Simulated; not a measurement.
All-electron atom: the plutonium ion Pu24+ in [Xe] 4f14 5d2.

Calculated with a radial shooting solver on a logarithmic mesh with Libxc functionals: scalar-relativistic Kohn-Sham, PBE, spin-polarised, spherical densities, finite nucleus; open shells are filled with parallel spins first (spin-orbit coupling, left out, can overturn this in heavy ions); Fermi nuclear charge, rms radius 5.8948 fm.

Energy parts (eV):
| part | energy |
|---|---|
| total | -798175.53 |
| kinetic | 946964.45 |
| electron-nucleus | -1985915.11 |
| Hartree | 253490.22 |
| exchange-correlation | -12715.09 |

Orbitals (lengths in bohr, moments of r in powers of bohr; r(max) is where P^2 peaks):
orbital  occ.  eigenvalue (eV)       <r^4>    r(max)      <r^2>
1s up       1        -122773.4   1.747e-07  0.007817  0.0002464
1s down     1        -122773.4   1.747e-07  0.007817  0.0002464
2s up       1        -23632.36  0.00002366   0.04673   0.003669
2s down     1        -23631.75  0.00002366   0.04673   0.003669
2p up       3        -19603.66  0.00002198   0.04016   0.003316
2p down     3        -19603.14  0.00002197   0.04015   0.003315
3s up       1        -6443.851   0.0008309    0.1324    0.02347
3s down     1        -6443.591   0.0008308    0.1324    0.02347
3p up       3        -5330.179    0.001005    0.1356    0.02535
3p down     3        -5329.895    0.001005    0.1356    0.02535
3d up       5        -4394.094   0.0007766    0.1109    0.02113
3d down     5        -4393.634   0.0007765    0.1109    0.02113
4s up       1        -2083.530     0.01635    0.2939     0.1071
4s down     1        -2082.981     0.01635    0.2939     0.1071
4p up       3        -1717.856     0.02271    0.3147     0.1252
4p down     3        -1717.335     0.02268    0.3147     0.1251
4d up       5        -1360.780     0.02778    0.3170     0.1351
4d down     5        -1360.149     0.02771    0.3170     0.1350
4f up       7        -987.6408     0.02901    0.2730     0.1297
4f down     7        -986.9587     0.02884    0.2730     0.1295
5s up       1        -875.4671      0.2367    0.5956     0.4167
5s down     1        -872.3588      0.2356    0.5946     0.4155
5p up       3        -750.3410      0.3445    0.6530     0.5016
5p down     3        -746.7884      0.3440    0.6519     0.5008
5d up       2        -617.5650      0.5058    0.7099     0.6028
5d down     0        -613.8770      0.5072    0.7090     0.6031

The highest occupied level is 5d up at -617.56 eV. The electron density at the nucleus is 8.025e+06 e/bohr^3 (large components only). The spin density at the nucleus is -65.40 e/bohr^3 (1s -1.51, 2s -14.49, 3s 1.33, 4s 12.22, 5s -62.95). Summed over all electrons, <r^2> = 9.613 bohr^2, which gives a Langevin (diamagnetic) susceptibility term of -7.61 x 10^-6 cm^3/mol. Spin moment in Bohr magnetons: 2. For comparison, the ionisation energy in NIST's Atomic Spectra Database is 637 eV (theoretical). In exact Kohn-Sham theory the highest level is minus the ionisation energy; the functional's error, spin-orbit coupling or QED terms that a run lacks, the filling of open shells and the uncertainty of a tabulated value can all part the two.

Cost: the calculation behind this took 0.25 s (wall time) on one thread (processor not recorded).
